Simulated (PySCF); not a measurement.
Electrostatic solvation of a mixed set.

Computed with PySCF at wB97X-D/def2-SVPD, non-relativistic, each on one gas-phase PBE0-D3(BJ)/def2-SVP geometry that isn't relaxed in the solvent. The solvent is an IEF-PCM continuum (van der Waals radii × 1.2). Only the electrostatic response of the medium enters.

Problem. Order them by E(solvent) − E(gas) in chloroform (ε = 4.711), most negative first (kcal/mol).
A. `[CH3:1][CH2:2][CH:3]([C:4]#[N:5])[CH2:6][CH3:7]` with C1–C2–C3–C4 -59°, C2–C3–C6–C7 -176° (2-ethylbutanenitrile)
B. `[CH3:1][CH2:2][CH2:3][CH2:4][CH2:5][C:6]#[N:7]` with C1–C2–C3–C4 180°, C2–C3–C4–C5 180°, C3–C4–C5–C6 -62°
C. `N#Cc1coc(F)cc1=S`
D. `C#CS` (ethynethiol)

Solution. C (-7.7), B (-4.9), A (-4.6), D (-2.7).

| SMILES | charge | ΔE (kcal/mol) | polarisation term (kcal/mol) | HOMO shift (eV) | dipole gas (D) | dipole solvent (D) | atoms | lowest singlet, gas (eV) | lowest singlet, solvent (eV) |
| --- | --- | --- | --- | --- | --- | --- | --- | --- | --- |
| N#Cc1coc(F)cc1=S | 0 | -7.7 | -9.7 | -0.04 | 5.52 | 7.60 | 12 | 2.53 | 2.75 |
| CCCCCC#N | 0 | -4.9 | -5.8 | +0.13 | 4.15 | 5.05 | 18 | 7.70 | 7.76 |
| CCC(C#N)CC | 0 | -4.6 | -5.4 | -0.01 | 4.11 | 5.10 | 18 | 7.69 | 7.74 |
| C#CS | 0 | -2.7 | -3.0 | -0.01 | 0.87 | 1.11 | 5 | 4.99 | 5.09 |

The polarisation term is half the interaction of the solute with the induced surface charges. Singlets are vertical TDDFT energies (frozen core, non-equilibrium response), the lowest in each medium.

The pairwise dispersion term of wB97X-D wasn't added to the energies; at a given geometry it leaves orbitals and properties as they are.

Cost: 8 timed runs behind this (TDDFT wB97X-D/def2-SVPD; inputs of 5 to 18 atoms) took 2.3 to 63 s of wall time each (median 46 s), on one thread of Arm Neoverse V1 or Arm Neoverse V2 (where recorded). Some hosts were shared with other jobs, which can slow a run.
